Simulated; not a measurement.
Species: [Co(OH)2] (charge 0, multiplicity 2).

Problem. Give a relaxed geometry from the program with r2SCAN-D4/def2-SVP.

Solution. Several could match; the one computed here: the end point of this relaxation (other conformers can exist). It belongs to a broken-symmetry solution with ⟨S²⟩ = 1.63, far above the value for a pure doublet. The doublet is also not the expected ground state: two-coordinate Co(II) is normally high-spin (a quartet).
Z-matrix (Å, degrees):
```
Co
O 1 1.7251
H 2 0.9632 1 133.46
O 1 1.7252 3 163.68 2 -178.01
H 4 0.9632 1 133.40 3 176.40
```
